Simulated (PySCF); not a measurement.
Intended: H₂Ge, charge -1, doublet, at the geometry of the source list (a state made from the parent by changing its charge; the spin is typed, not shown lowest) (in this run its highest filled SCF level lies above zero, so its values depend strongly on the basis, on diffuse functions most of all), PySCF with TPSS/aug-cc-pVDZ.

Here is a job for PySCF.
```python
from pyscf import gto, scf, dft

mol = gto.Mole()
mol.atom = '''
    Ge    0.07330000   -0.00320000    0.77730000
    H    -0.04420000   -1.09820000   -0.39120000
    H    -0.02910000    1.10140000   -0.38620000
'''
mol.basis = 'aug-cc-pvdz'
mol.charge = -1
mol.spin = 1
mol.verbose = 4
mol.build()

mf = dft.UKS(mol)
mf.xc = 'tpss,lyp'
mf.kernel()
```

It wrote (shortened):

```
PySCF version 2.14.0

[INPUT] verbose = 4
[INPUT] num. atoms = 3
[INPUT] num. electrons = 35
[INPUT] charge = -1
[INPUT] spin (= nelec alpha-beta = 2S) = 1
[INPUT] symmetry False subgroup None
[INPUT] Mole.unit = angstrom
[INPUT] Symbol           X                Y                Z      unit          X                Y                Z       unit  Magmom
[INPUT]  1 Ge     0.073300000000  -0.003200000000   0.777300000000 AA    0.138516924931  -0.006047123599   1.468884116624 Bohr   0.0
[INPUT]  2 H     -0.044200000000  -1.098200000000  -0.391200000000 AA   -0.083525894706  -2.075297229997  -0.739260859930 Bohr   0.0
[INPUT]  3 H     -0.029100000000   1.101400000000  -0.386200000000 AA   -0.054991030225   2.081344353596  -0.729812229307 Bohr   0.0

nuclear repulsion = 21.3201948574741
number of shells = 19
number of NR pGTOs = 108
number of NR cGTOs = 54
basis = aug-cc-pvdz
ecp = {}

******** <class 'pyscf.dft.uks.UKS'> ********
method = UKS
initial guess = minao
damping factor = 0
level_shift factor = 0
DIIS = <class 'pyscf.scf.diis.CDIIS'>
diis_start_cycle = 1
diis_space = 8
diis_damp = 0
SCF conv_tol = 1e-09
SCF conv_tol_grad = None
SCF max_cycles = 50
direct_scf = True
direct_scf_tol = 1e-13
number electrons alpha = 18  beta = 17
XC library pyscf.dft.libxc version 7.1.2
    S. Lehtola, C. Steigemann, M. J. T. Oliveira, and M. A. L. Marques,  SoftwareX 7, 1–5 (2018)
XC functionals = tpss,lyp
    J. Tao, J. P. Perdew, V. N. Staroverov, and G. E. Scuseria,  Phys. Rev. Lett. 91, 146401 (2003)
    J. P. Perdew, J. Tao, V. N. Staroverov, and G. E. Scuseria,  J. Chem. Phys. 120, 6898 (2004)
    C. Lee, W. Yang, and R. G. Parr,  Phys. Rev. B 37, 785 (1988)
    B. Miehlich, A. Savin, H. Stoll, and H. Preuss,  Chem. Phys. Lett. 157, 200 (1989)
radial grids:
    Treutler-Ahlrichs [JCP 102, 346 (1995); DOI:10.1063/1.469408] (M4) radial grids

becke partition: Becke, JCP 88, 2547 (1988); DOI:10.1063/1.454033
pruning grids: <function nwchem_prune>
grids dens level: 3
symmetrized grids: False
atomic radii adjust function: <function treutler_atomic_radii_adjust>
small_rho_cutoff = 0
Set gradient conv threshold to 3.16228e-05
tot grids = 40256
init E= -2077.3578039072

cycle= 1 E= -2078.09621946265  delta_E= -0.738  |g|= 0.15  |ddm|= 0.863
cycle= 2 E= -2078.09266469876  delta_E= 0.00355  |g|= 0.149  |ddm|= 0.831
cycle= 3 E= -2078.1243668765  delta_E= -0.0317  |g|= 0.0512  |ddm|= 0.442
cycle= 4 E= -2078.12597278751  delta_E= -0.00161  |g|= 0.00679  |ddm|= 0.0832
cycle= 5 E= -2078.12600556282  delta_E= -3.28e-05  |g|= 0.00384  |ddm|= 0.0233
cycle= 6 E= -2078.12602346169  delta_E= -1.79e-05  |g|= 0.000157  |ddm|= 0.00903
cycle= 7 E= -2078.12602350574  delta_E= -4.41e-08  |g|= 3.67e-05  |ddm|= 0.000769
cycle= 8 E= -2078.12602350782  delta_E= -2.08e-09  |g|= 1.15e-05  |ddm|= 0.000107
cycle= 9 E= -2078.126023508  delta_E= -1.75e-10  |g|= 7e-06  |ddm|= 3.87e-05
Extra cycle  E= -2078.12602350796  delta_E= 3.05e-11  |g|= 8.45e-06  |ddm|= 2.93e-05
converged SCF energy = -2078.12602350796  <S^2> = 0.75289947  2S+1 = 2.0028974
```

Problem. What went wrong, and how is it mended?

Solution. The correlation part of another functional was typed. The run ends without an error, but with the wrong result: -2078.12602 Eh against -2078.13030 Eh for the correct input (2.68 kcal/mol). Signs: functional in use tpss,lyp in place of tpss. Mend: 'tpss'.
```diff
 mf = dft.UKS(mol)
-mf.xc = 'tpss,lyp'
+mf.xc = 'tpss'
 mf.kernel()
```
